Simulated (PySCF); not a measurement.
## Dipole response of Ra (radium, neutral)

[Rn] 7s1 7p1, high-spin 3P determinant (an excited configuration). All numbers are calculated (PySCF 2.14, scalar relativity by spin-free X2C-1e, in aug-cc-pwCVTZ-X2C (12s11p9d5f, 125 functions)). Coupled (time-dependent) response in atomic units; α is the mean over directions.

```
method  mean α (bohr³)      α xx, yy, zz  C₆ (like pair)     S(−4)
   UHF            1395  1281, 1622, 1281           20880  13500000
```

S(−4) is the Cauchy moment in α(ω) = α(0) + S(−4) ω² + …

Spin-orbit coupling is absent.

α(iu) at UHF:

| u (hartree) | α(iu) (bohr³) |
| --- | --- |
| 0 | 1395 |
| 0.0500 | 226.4 |
| 0.100 | 121.9 |
| 0.200 | 53.39 |
| 0.300 | 32.20 |
| 0.500 | 17.68 |
| 0.750 | 11.03 |
| 1.00 | 7.722 |
| 1.50 | 4.490 |
| 2.00 | 2.992 |
| 3.00 | 1.655 |
| 5.00 | 0.7472 |

A single London oscillator, α(iu) = α/(1 + u²/ω²), gives C₆ = (3/4) ω α². Matching the computed C₆ needs ω = 4 × 20880 / (3 × 1395²) = 0.0143 hartree.

The components differ because the open shell of this determinant is not spherical; for a pure term their mean is the scalar polarisability.

Spin-orbit coupling, absent here, splits the open shell strongly.
